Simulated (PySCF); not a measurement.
Geometry (Å), X unknown:
| atom | x | y | z |
| --- | --- | --- | --- |
| X1 | 0.54 | 0.94 | -1.36 |
| H2 | -0.68 | 2.03 | -1.85 |
| H3 | 2.13 | 0.50 | -1.82 |
| N4 | 0.55 | 1.00 | 0.91 |
| C5 | 0.99 | 1.83 | 1.67 |
| S6 | 1.56 | 2.90 | 2.68 |
| X7 | -0.52 | -0.96 | 1.37 |
| H8 | 0.71 | -2.04 | 1.85 |
| H9 | -2.10 | -0.51 | 1.82 |
| N10 | -0.52 | -1.01 | -0.91 |
| C11 | -0.98 | -1.85 | -1.66 |
| S12 | -1.56 | -2.93 | -2.64 |

Total charge 0, multiplicity 1, PBE0-D3(BJ)/def2-SVP geometry.

GIAO shieldings of the other atoms, PBE0, x2c-TZVPall-2c with free s on X and pcSseg-1 elsewhere, two-component X2C with screened spin–orbit coupling, gas phase (PySCF).

```json
{"atoms": "N4/N10", "spin-free (ppm)": "121.3", "with spin–orbit (ppm)": "122.9"}
{"atoms": "C5/C11", "spin-free (ppm)": "15.3", "with spin–orbit (ppm)": "17.4"}
{"atoms": "H2/H3/H8/H9", "spin-free (ppm)": "25.78", "with spin–orbit (ppm)": "22.92"}
```

The difference holds spin–orbit coupling.

What is X, and roughly what is its own shielding with spin–orbit coupling?

Results:

X is indium (In); σ = 3869 ppm at X1. The compound is (H2In-mu-NCS)2.

Time and hardware: of two timed runs behind this (inputs of 12 atoms), the shorter took 4 min of wall time and the longer 14 min, on one thread of Arm Neoverse V1. The hosts were shared, so the times are rough.
